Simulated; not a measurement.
Results of a calculation; reference values are marked as such.
Neutral hassium inside a hard spherical wall (all orbitals vanish at R), configuration held at [Rn] 5f14 6d6 7s2 and not refilled when levels cross. Code: a radial shooting solver on a logarithmic mesh with Libxc functionals. Model: scalar-relativistic Kohn-Sham, PBE, spin-polarised, spherical densities, point nucleus; open shells are filled with parallel spins first (spin-orbit coupling, left out, can overturn this in heavy ions). Eigenvalues in eV for spin up, with the zero of energy where the potential of the charges vanishes at infinity; a dash marks a level that is unbound or too diffuse for the functional's potential to be trusted. A positive occupied level is held by the wall or, in an anion where self-interaction has pushed it up, behind a barrier. The pressure on the wall is -dE/dV.

[
 {"R (bohr)": "free", "E (hartree)": "-42625.0433", "kinetic (hartree)": "55473.886", "e(6p)": "-47.672", "e(5f)": "-42.840", "e(7s)": "-8.431", "e(6d)": "-5.943", "e(7p, empty)": "-1.299", "e(7d, empty)": "-", "pressure (GPa)": "0"},
 {"R (bohr)": "20", "E (hartree)": "-42625.0433", "kinetic (hartree)": "55473.886", "e(6p)": "-47.672", "e(5f)": "-42.840", "e(7s)": "-8.431", "e(6d)": "-5.943", "e(7p, empty)": "-1.299", "e(7d, empty)": "-", "pressure (GPa)": "< 0.0001"},
 {"R (bohr)": "15", "E (hartree)": "-42625.0433", "kinetic (hartree)": "55473.886", "e(6p)": "-47.672", "e(5f)": "-42.840", "e(7s)": "-8.431", "e(6d)": "-5.943", "e(7p, empty)": "-1.295", "e(7d, empty)": "1.384", "pressure (GPa)": "< 0.0001"},
 {"R (bohr)": "12", "E (hartree)": "-42625.0433", "kinetic (hartree)": "55473.886", "e(6p)": "-47.671", "e(5f)": "-42.839", "e(7s)": "-8.430", "e(6d)": "-5.942", "e(7p, empty)": "-1.268", "e(7d, empty)": "2.003", "pressure (GPa)": "0.000218"},
 {"R (bohr)": "10", "E (hartree)": "-42625.0432", "kinetic (hartree)": "55473.888", "e(6p)": "-47.659", "e(5f)": "-42.826", "e(7s)": "-8.421", "e(6d)": "-5.931", "e(7p, empty)": "-1.181", "e(7d, empty)": "2.867", "pressure (GPa)": "0.00447"},
 {"R (bohr)": "8", "E (hartree)": "-42625.0412", "kinetic (hartree)": "55473.908", "e(6p)": "-47.550", "e(5f)": "-42.715", "e(7s)": "-8.337", "e(6d)": "-5.835", "e(7p, empty)": "-0.807", "e(7d, empty)": "4.827", "pressure (GPa)": "0.103"},
 {"R (bohr)": "6", "E (hartree)": "-42625.0113", "kinetic (hartree)": "55474.142", "e(6p)": "-46.693", "e(5f)": "-41.825", "e(7s)": "-7.625", "e(6d)": "-5.080", "e(7p, empty)": "1.008", "e(7d, empty)": "10.442", "pressure (GPa)": "2.86"},
 {"R (bohr)": "4", "E (hartree)": "-42624.4816", "kinetic (hartree)": "55476.988", "e(6p)": "-40.760", "e(5f)": "-35.326", "e(7s)": "-0.976", "e(6d)": "0.576", "e(7p, empty)": "13.260", "e(7d, empty)": "34.581", "pressure (GPa)": "125"},
 {"R (bohr)": "3", "E (hartree)": "-42622.1876", "kinetic (hartree)": "55487.246", "e(6p)": "-29.580", "e(5f)": "-22.342", "e(7s)": "18.700", "e(6d)": "13.757", "e(7p, empty)": "44.947", "e(7d, empty)": "82.403", "pressure (GPa)": "1320"},
 {"R (bohr)": "2", "E (hartree)": "-42602.4710", "kinetic (hartree)": "55567.712", "e(6p)": "17.562", "e(5f)": "26.186", "e(7s)": "134.30", "e(6d)": "78.408", "e(7p, empty)": "201.28", "e(7d, empty)": "277.31", "pressure (GPa)": "32300"}
]

Run times: 10 timed runs behind this took 0.41 to 0.48 s of wall time each (median 0.45 s), on one thread (processor not recorded).
